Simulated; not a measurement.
Kr4+, configuration [Ar] 3d9 4s2 4p2 4f1 (not the ground configuration). All-electron calculation, Dirac Kohn-Sham, SOGGA, spin-unpolarised, spherical densities, finite nucleus; open shells fill j = l - 1/2 first; Fermi nuclear charge, rms radius 4.1884 fm. Program: a radial shooting solver on a logarithmic mesh with Libxc functionals.

Normalised radial functions P(r) = r R(r) (large component), r in bohr:

| r | 3p1/2 | 3p3/2 | 4f5/2 |
|---|---|---|---|
| 0.003256 | 0.0088 | 0.0056 | 0.0000 |
| 0.003731 | 0.0109 | 0.0073 | 0.0000 |
| 0.004309 | 0.0138 | 0.0096 | 0.0000 |
| 0.004976 | 0.0174 | 0.0126 | 0.0000 |
| 0.005701 | 0.0218 | 0.0163 | 0.0000 |
| 0.006584 | 0.0278 | 0.0213 | 0.0000 |
| 0.007543 | 0.0348 | 0.0275 | 0.0000 |
| 0.008711 | 0.0442 | 0.0358 | 0.0000 |
| 0.01006 | 0.0562 | 0.0465 | 0.0000 |
| 0.01153 | 0.0703 | 0.0593 | 0.0000 |
| 0.01331 | 0.0890 | 0.0763 | 0.0000 |
| 0.01537 | 0.1123 | 0.0979 | 0.0000 |
| 0.01761 | 0.1393 | 0.1231 | 0.0000 |
| 0.02034 | 0.1740 | 0.1559 | 0.0000 |
| 0.0233 | 0.2136 | 0.1935 | 0.0000 |
| 0.02691 | 0.2633 | 0.2412 | 0.0000 |
| 0.03108 | 0.3215 | 0.2976 | 0.0000 |
| 0.03561 | 0.3843 | 0.3589 | 0.0000 |
| 0.04113 | 0.4582 | 0.4318 | 0.0000 |
| 0.04712 | 0.5333 | 0.5067 | 0.0001 |
| 0.05441 | 0.6149 | 0.5891 | 0.0001 |
| 0.06284 | 0.6931 | 0.6695 | 0.0002 |
| 0.072 | 0.7567 | 0.7367 | 0.0003 |
| 0.08315 | 0.8034 | 0.7892 | 0.0004 |
| 0.09603 | 0.8168 | 0.8104 | 0.0007 |
| 0.11 | 0.7866 | 0.7895 | 0.0011 |
| 0.1271 | 0.6973 | 0.7114 | 0.0017 |
| 0.1456 | 0.5503 | 0.5758 | 0.0026 |
| 0.1681 | 0.3251 | 0.3622 | 0.0039 |
| 0.1942 | 0.0342 | 0.0812 | 0.0060 |
| 0.2224 | -0.2851 | -0.2320 | 0.0087 |
| 0.2569 | -0.6424 | -0.5873 | 0.0129 |
| 0.2967 | -0.9815 | -0.9300 | 0.0187 |
| 0.3399 | -1.2469 | -1.2038 | 0.0262 |
| 0.3925 | -1.4336 | -1.4039 | 0.0368 |
| 0.4497 | -1.4993 | -1.4845 | 0.0501 |
| 0.5194 | -1.4478 | -1.4487 | 0.0685 |
| 0.5998 | -1.2889 | -1.3028 | 0.0924 |
| 0.6872 | -1.0714 | -1.0934 | 0.1211 |
| 0.7936 | -0.8110 | -0.8366 | 0.1592 |
| 0.9093 | -0.5738 | -0.5983 | 0.2036 |
| 1.05 | -0.3618 | -0.3819 | 0.2599 |
| 1.213 | -0.2048 | -0.2192 | 0.3253 |
| 1.389 | -0.1072 | -0.1163 | 0.3926 |
| 1.605 | -0.0472 | -0.0521 | 0.4644 |
| 1.853 | -0.0178 | -0.0200 | 0.5287 |
| 2.123 | -0.0060 | -0.0069 | 0.5748 |
| 2.452 | -0.0016 | -0.0018 | 0.6003 |
| 2.809 | -0.0004 | -0.0004 | 0.5959 |
| 3.244 | -0.0001 | -0.0001 | 0.5569 |
| 3.747 | 0.0000 | 0.0000 | 0.4820 |
| 4.293 | 0.0000 | 0.0000 | 0.3863 |
| 4.957 | 0.0000 | 0.0000 | 0.2762 |
| 5.725 | 0.0000 | 0.0000 | 0.1747 |
| 6.559 | 0.0000 | 0.0000 | 0.0989 |
| 7.575 | 0.0000 | 0.0000 | 0.0459 |
| 8.679 | 0.0000 | 0.0000 | 0.0186 |
| 10.02 | 0.0000 | 0.0000 | 0.0058 |

3p1/2: eigenvalue -278.97 eV, 1 radial node at r = 0.197 bohr, <r> = 0.526 bohr, 90 % of the charge inside 0.800 bohr. 3p3/2: eigenvalue -270.82 eV, 1 radial node at r = 0.201 bohr, <r> = 0.536 bohr, 90 % of the charge inside 0.815 bohr. 4f5/2: eigenvalue -19.796 eV, 0 radial nodes, <r> = 3.00 bohr, 90 % of the charge inside 4.55 bohr.

Time and hardware: the calculation behind this took 0.09 s of wall time on one thread (processor not recorded).
